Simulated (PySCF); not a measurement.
One of the candidates below gave these computed data.

All candidates are C4H9N3Si.

| technique | computed result |
| --- | --- |
| Polarisability | 95.2 au [B3LYP/def2-SVPD] |
| UV, first state | lowest singlet excitation: 5.46 eV (227 nm, f = 0.003) [TDDFT B3LYP/def2-SVPD] |
| 1H NMR | chemical shifts (computed TMS as zero) by class: 7.74 (1 H), 4.62 (3 H), 4.56 (2 H), 1.48 (3 H) ppm [GIAO PBE0/pcSseg-1] |
| Dipole | 4.63 D [B3LYP/def2-SVPD] |
| NMR, other nuclei | isotropic shieldings of nuclei other than C and H, by class: -140 (1 N), -133 (1 N), -11 (1 N), 434 (1 Si) ppm [GIAO PBE0/pcSseg-1] |
| Triplet | lowest triplet excitation (Tamm–Dancoff): 4.66 eV [TDA B3LYP/def2-SVPD] |
| 13C NMR | chemical shifts (computed TMS as zero) by class: 140.3 (1 C), 136.2 (1 C), 46.0 (1 C), 20.8 (1 C) ppm [GIAO PBE0/pcSseg-1] |
| UV, strongest line | among the 8 lowest singlet transitions: S3 at 6.30 eV (197 nm, f = 0.090) [TDDFT B3LYP/def2-SVPD] |
| Rotational structure | rotational constants A, B, C: 4.875, 0.896, 0.808 GHz [GFN2-xTB] |

Gas-phase values; electronic properties from PySCF, density fitting. Levels stand in brackets. Isolated species at its GFN2-xTB geometry (one conformer only). NMR values are class means; diastereotopic atoms form classes of their own.

Question: Which candidate is it?
A. `CCc1cnn([SiH3])n1`
B. `CCn1cc([SiH3])nn1`
C. `C=C(C)[Si](N)(N)C#N`

Answer: B. It is `CCn1cc([SiH3])nn1`. Numbering: `[CH3:1][CH2:2][n:3]1[cH:4][c:5]([SiH3:6])[n:7][n:8]1`. Its formula, C4H9N3Si, gives 3 degrees of unsaturation: 1 ring and 2 π bonds in the structure found (Kekulé form). 4 carbons fall into 4 classes; from least to most shielded: substituted aromatic carbon [C5] (140.3 ppm), aromatic CH next to a ring nitrogen [C4] (136.2 ppm), chain sp3 carbon bound to nitrogen [C2] (46.0 ppm), methyl carbon [C1] (20.8 ppm). Hydrogen classes from least to most shielded: 1 H on an aromatic CH next to a ring nitrogen, C4 (7.74 ppm), 3 H on an SiH3 silicon, Si6 (4.62 ppm), 2 H on an sp3 carbon bound to nitrogen, C2 (4.56 ppm, a mean of values up to 0.6 ppm apart in this geometry), 3 H on a methyl carbon, C1 (1.48 ppm). The other shieldings belong to: -140 ppm, pyridine-type nitrogen [N8]; -133 ppm, pyridine-type nitrogen [N7]; -11 ppm, pyrrole-type nitrogen [N3]; 434 ppm, SiH3 silicon [Si6]. S1 is mainly HOMO→LUMO (weight 0.96); the largest Löwdin shares of the orbital it empties are 0.49 on a pyridine-type nitrogen, 0.26 on a pyridine-type nitrogen, 0.10 on the substituted aromatic carbon and 0.09 on the pyrrole-type nitrogen, of the orbital it fills 0.21 on the aromatic CH next to a ring nitrogen, 0.19 on the pyrrole-type nitrogen, 0.17 on a pyridine-type nitrogen and 0.10 on the substituted aromatic carbon. The optimised geometry has point group C1 and is an asymmetric top.

The others, at the same levels:
- `C=C(C)[Si](N)(N)C#N` fails: its computed 13C shifts are 151.6 (1 C), 137.8 (1 C), 126.4 (1 C), 24.2 (1 C) ppm, 1H shifts are 6.15 (1 H), 6.10 (1 H), 2.02 (3 H), 0.75 (4 H) ppm and rotational constant A is 2.039 GHz (against 4.875 GHz).
- `CCc1cnn([SiH3])n1` fails: its computed 13C shifts are 158.9 (1 C), 141.4 (1 C), 23.7 (1 C), 20.3 (1 C) ppm, 1H shifts are 7.74 (1 H), 5.27 (3 H), 2.87 (2 H), 1.27 (3 H) ppm and rotational constant A is 4.557 GHz (against 4.875 GHz).

Each candidate is one conformer, not necessarily the lowest. The conformers computed, where there is a choice (atom-mapped SMILES and torsion angles):
- `[CH3:1][CH2:2][n:3]1[cH:4][c:5]([SiH3:6])[n:7][n:8]1`: C1–C2–N3–C4 -74°
- `[CH2:1]=[C:2]([CH3:3])[Si:4]([NH2:5])([NH2:6])[C:7]#[N:8]`: C1–C2–Si4–N5 -124°, H–N5–Si4–C2 -72°, H–N5–Si4–C2 68°, H–N6–Si4–C2 174°, H–N6–Si4–C2 -47°
- `[CH3:1][CH2:2][c:3]1[cH:4][n:5][n:6]([SiH3:7])[n:8]1`: C1–C2–C3–C4 86°

Wall time of the runs with 17 atoms in the input: PBE0/pcSseg-1 NMR shielding (3 runs), 26 to 52 s each; TDDFT B3LYP/def2-SVPD, 55 s; TDDFT PBE0/def2-SVPD, 95 s. They ran on one thread of Arm Neoverse V1 or Arm Neoverse V2 (where recorded). The times give a sense of scale, and aren't a controlled comparison. Some hosts were shared with other jobs, which can slow a run.
